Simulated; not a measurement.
Values are calculated unless marked as measured or tabulated.
All-electron atom: Cf0.5+ in [Rn] 5f(up 5, down 5) 7s(up 1, down 0.5) (fractional occupations, a model configuration). Code: a radial shooting solver on a logarithmic mesh with Libxc functionals. Model: scalar-relativistic Kohn-Sham, BLYP, spin-polarised, spherical densities, point nucleus.

Normalised radial functions P(r) = r R(r), r in bohr:

```
   r/bohr * 5f down, o 7s up (the largest magnitude, 0.978, reaches the edge; | marks zero, & curves that meet)
0.0005125                             &
0.0006014                             *o
0.0007058                             *o
0.0008282                             *o
0.0009719                             *o
 0.001141                             *o
 0.001338                             *o
 0.001571                             *o
 0.001843                             *o
 0.002163                             *o
 0.002538                             *o
 0.002979                             *o
 0.003496                             *o
 0.004102                             *o
 0.004814                             *o
 0.005649                             *o
  0.00663                             *o
  0.00778                             *o
  0.00913                             *o
  0.01071                             *o
  0.01257                             &
  0.01475                             &
  0.01731                            o*
  0.02032                            o*
  0.02384                            o*
  0.02798                           o *
  0.03284                           o *
  0.03853                           o |*
  0.04522                            o|*
  0.05307                             o*
  0.06227                             |o*
  0.07308                             | o*
  0.08508                             | o *
  0.09984                             | o   *
   0.1172                             | o     *
   0.1375                             |o        *
   0.1613                            o|           *
   0.1893                          o  |             *
   0.2222                          o  |             *
   0.2607                          o  |           *
    0.306                            o|        *
   0.3591                             | o*
   0.4214                         *   |   o
   0.4945                 *           |    o
   0.5803          *                  |  o
    0.681     *                       o
   0.7991  *                      o   |
   0.9378  *                   o      |
    1.101    *                 o      |
    1.291       *                o    |
    1.516           *                o|
    1.779               *             |   o
    2.087                   *         |         o
    2.449                      *      |             o
    2.874                        *    |               o
    3.373                          *  |               o
    3.958                           * |              o
    4.645                            *|           o
    5.451                            *|        o
    6.397                             *     o
    7.507                             *  o
    8.809                             *o
    10.34                             *o
    12.13                             &
```

5f down: eigenvalue -6.991 eV, 1 radial node at r = 0.384 bohr, <r> = 1.20 bohr, 90 % of the charge inside 1.96 bohr. 7s up: eigenvalue -6.663 eV, 6 radial nodes at r = 0.0136, 0.0569, 0.147, 0.319, 0.670, 1.56 bohr, <r> = 3.72 bohr, 90 % of the charge inside 5.45 bohr.

The run behind this took 0.32 s (wall time) on one thread (processor not recorded).
